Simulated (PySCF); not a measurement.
## The 20-electron isoelectronic series, non-relativistic

All values are computed (PySCF 2.14, energy differences of UHF-based or UKS calculations, no spin-orbit coupling). Each ion has its own even-tempered basis scaled to its charge (16s10p7d4f3g for the first); frozen: [Ne]. Ionisation energies in eV.

| ion | configuration | UHF | LDA | PBE | PBE0 | r2SCAN | MP2 (outer shells) | NIST (with spin-orbit, Breit and QED) |
| --- | --- | --- | --- | --- | --- | --- | --- | --- |
| Rf⁸⁴⁺ | [Ar] 3d2 (3F) | 11829.2 | 11824.8 | 11827.3 | 11828.2 | 11831.6 | 11827.0 | 12200 ± 200 (t) |
| Sg⁸⁶⁺ | [Ar] 3d2 (3F) | 12371.7 | 12367.1 | 12369.6 | 12370.5 | 12374.0 | 12369.4 | 12780 ± 240 (t) |
| Bh⁸⁷⁺ | [Ar] 3d2 (3F) | 12647.4 | 12642.8 | 12645.4 | 12646.3 | 12649.8 | 12645.1 | 13070 ± 250 (t) |
| Hs⁸⁸⁺ | [Ar] 3d2 (3F) | 12926.2 | 12921.5 | 12924.1 | 12925.0 | 12928.6 | 12923.8 | 13400 ± 300 (t) |
| Ds⁹⁰⁺ | [Ar] 3d2 (3F) | 13492.6 | 13487.7 | 13490.4 | 13491.4 | 13495.0 | 13490.2 | 14000 ± 300 (t) |

Each ion has its own basis, which adds noise of up to about 0.1 % along the series.

NIST values marked (s) are semi-empirical, (t) theoretical. Open shells are high-spin determinants of the terms that Hund's rules give.

All relativistic terms are absent from the calculated values; where these lie close to NIST, scalar and spin-orbit shifts of opposite sign can cancel.
